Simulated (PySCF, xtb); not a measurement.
CH5SbTe2, SMILES [CH3][Sb]([TeH])[TeH].

GFN2-xTB in xtb 6.7.1 at its own geometry gives an orbital gap of 3.55 eV and a dipole moment of 2.42 D.

Geometry optimised at B3LYP-D3(BJ)/def2-SVP. The structure was generated by enumeration; whether it is a known compound was not checked. The def2 effective core potentials stand for the cores of Sb, Te; spin–orbit coupling is left out.

Task: What does PBE/def2-TZVP in PySCF give? (The exact figures need the calculation; the answer reports its results.)

Result: gap 2.61 eV (levels -5.19 and -2.59 eV), dipole 1.38 D.
